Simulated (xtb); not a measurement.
Here is a job for xtb.
```
$ xtb mol.xyz --gfn 2 --chrg -1 --etemp 1000 --json

# file mol.xyz
5

C      0.12287813     0.40730308    -0.00331883
C      1.24949282    -0.26376349    -0.03891045
F     -1.12740689    -0.31305432     0.03446280
H     -0.19677651     1.48659008     0.00782128
H      2.10921281     0.46966118    -0.06461080
```

Q: What does this run give for the partial charges in atom order, HOMO-LUMO gap?

A: 
| Item | Result |
|---|---|
| partial charges in atom order | C1 0.06, C2 -0.37, F3 -0.40, H4 -0.15, H5 -0.15 |
| HOMO-LUMO gap | 4.26 eV |
